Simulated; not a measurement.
Results of a calculation; reference values are marked as such.
Task: Ionisation of Fr3+, [Hg] 6p4, to Fr4+, [Hg] 6p3, under several functionals. Scalar-relativistic Kohn-Sham, spin-polarised, spherical densities, finite nucleus; open shells are filled with parallel spins first (spin-orbit coupling, left out, can overturn this in heavy ions); a radial shooting solver on a logarithmic mesh with Libxc functionals. Known Delta-SCF values: exchange-only B88 39.433 eV; MS2 meta-GGA 40.628 eV. What does LDA (Slater exchange, VWN5 correlation) give, and what is its highest occupied eigenvalue?

Result: 41.294 eV by Delta-SCF; the 6p eigenvalue is -36.360 eV. NIST: 39 eV (theoretical).

Time and hardware: 22 timed runs behind this took 0.25 to 0.46 s of wall time each (median 0.31 s), on one thread (processor not recorded).
